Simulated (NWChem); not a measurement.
```csv
,SMILES,formula,geometry optimised at
A,[Si](C)C,"C2H6Si, singlet",B3LYP/6-31G* (spherical d)
B,O[SiH]1C[SiH2]C1,C2H8OSi2,PBE0/def2-SVP
C,[Ca],Ca,none
D,O=CC1=NC[SiH2]1,C3H5NOSi,PBE0/def2-SVP
```

Rank by static isotropic polarisability, lowest first, as NWChem gives it at B3LYP/6-31G*. Flexible species stand in one conformer each, which need not be the lowest.

A (49.6 bohr³), D (60.1 bohr³), B (64.8 bohr³), C (149.6 bohr³)
